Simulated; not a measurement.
C6H14Se, charge +1, doublet, geometry from GFN2-xTB (a state made from the parent by changing its charge; the spin is typed, not shown lowest). Base run: HF/6-31G run with an electronic-structure code.

Geometry (Å):
```xyz
21

C      2.0595     0.9667     1.0473
C      1.4452    -0.3705     0.6557
C      2.4676    -1.3412     0.1024
Se     0.0444    -0.0205    -0.7236
C     -1.5101     0.3690     0.4684
C     -2.4051     1.3971    -0.1924
C     -2.2292    -0.9459     0.7378
H      2.5831     1.4180     0.2066
H      2.7845     0.7937     1.8409
H      1.3158     1.6689     1.4209
H      0.9101    -0.8048     1.5056
H      2.0098    -2.2861    -0.1844
H      3.2133    -1.5466     0.8681
H      2.9844    -0.9252    -0.7604
H     -1.0771     0.7604     1.3935
H     -1.8724     2.3260    -0.3877
H     -2.8155     1.0238    -1.1288
H     -3.2395     1.6195     0.4701
H     -1.5738    -1.6873     1.1925
H     -2.6502    -1.3577    -0.1775
H     -3.0491    -0.7551     1.4283
```
Charge +1, spin multiplicity 2.
Orbitals are unrestricted.
All else is at the program's defaults.
Base energy -2634.49293 Eh.

Variants of this job, named by their change:

| change | ΔE vs base (kcal/mol) | <S^2> |
|---|---|---|
| base | 0.000 | 0.764 |
| reference = restricted open-shell | ___ | 0.750 |
| charge = 1; multiplicity = 4; reference = restricted open-shell | 144.0 | 3.750 |
| charge = 1; multiplicity = 6 | ___ | ___ |
| charge = 2; multiplicity = 3 | 345.6 | 2.009 |
| charge = 3; multiplicity = 2 | 827.4 | 1.764 |
| charge = 1; multiplicity = 4 | 139.9 | 3.786 |
| charge = 2; multiplicity = 1 | 353.4 | 0.000 |
| charge = 2; multiplicity = 3; reference = restricted open-shell | 347.3 | 2.000 |
| charge = 0; multiplicity = 1 | ___ | 0.000 |

Question: Some entries are withheld; supply them.

Answer: 
- reference = restricted open-shell, ΔE vs base (kcal/mol): 1.59
- charge = 1; multiplicity = 6, ΔE vs base (kcal/mol): 277.9
- charge = 1; multiplicity = 6, <S^2>: 8.770
- charge = 0; multiplicity = 1, ΔE vs base (kcal/mol): -157.9

All states are at the same geometry, so the differences are vertical. Another spin state of an ion may lie lower. Anions depend strongly on diffuse functions, and one that lies above the neutral species isn't bound at this level. A row whose <S^2> is well above S(S+1) is a mixture of spin states.
